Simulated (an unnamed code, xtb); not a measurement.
GFN2-xTB against PBE0-D3(BJ) for Bi(CH3)2, multiplicity 2. Each level is taken at its own relaxed geometries (xtb for GFN2-xTB; the unnamed code for the rest; where no basis is named, def2-TZVP with def2 ECPs; DFT functionals carry a dispersion term only where D3 is named).

The structure compared is the lowest at PBE0-D3(BJ) among those that both levels reach and that pass the checks made (modes over 15 cm⁻¹, clear bonding, no singlet with degenerate open orbitals and, where defined, T1 under 0.022 for singlets or 0.03 for open shells and <S²> within 0.1 of the pure value). Its geometry at PBE0-D3(BJ):

```xyz
9

Bi    -0.0115     0.3868    -1.5092
C      1.6222     0.0934     0.0202
H      1.4681     0.7889     0.8456
H      1.5810    -0.9295     0.3952
H      2.5925     0.2777    -0.4396
C     -1.6220    -0.1145    -0.0096
H     -2.5994    -0.0553    -0.4874
H     -1.4574    -1.1242     0.3674
H     -1.5733     0.5941     0.8175
```
Charge 0, spin multiplicity 2.

```csv
quantity,GFN2-xTB,PBE0-D3(BJ),GFN2-xTB − PBE0-D3(BJ)
"Cs saddle (bent, 93°; mode on H atoms) above the C2v minimum (kcal/mol)",0.2,0.5,-0.3
mean C–Bi bond (Å),2.277,2.257,+0.020
mean C–H bond (Å),1.082,1.090,-0.008
highest mode (cm⁻¹),3080,3170,-90
harmonic zero-point energy (kcal/mol),44.76,44.49,+0.27
```

Energy differences are electronic, without zero-point terms. The ab initio and DFT runs are unrestricted. Only some starts were tried; other isomers or loose complexes may lie lower. Modes are matched by rank, not by symmetry. 

PBE0-D3(BJ) is itself an approximate functional, so these are differences between two approximations. Differences are taken before rounding.
Like structures have the same bonds, angles within 12° and torsions within 30°; open shells and d-metal species must also agree within 0.045 Å and 12 % in the top mode, and such a diatomic may not be both longer by over 0.015 Å and stiffer by over 3 % at one level, to screen out the grossest mismatches of electronic state.
Spin–orbit coupling is left out, which matters for heavy atoms.
GFN2-xTB: This xTB method has no spin polarisation; the multiplicity only sets the occupations.
Bonds are judged by distance (1.2 times the sum of covalent radii, 1.32 for bridging hydrogen, 1.5 where pieces are held stiffly; atoms across a flat four-ring of two O, N, S or halogen bridges, and doubly bridged s-block atoms, are not joined).
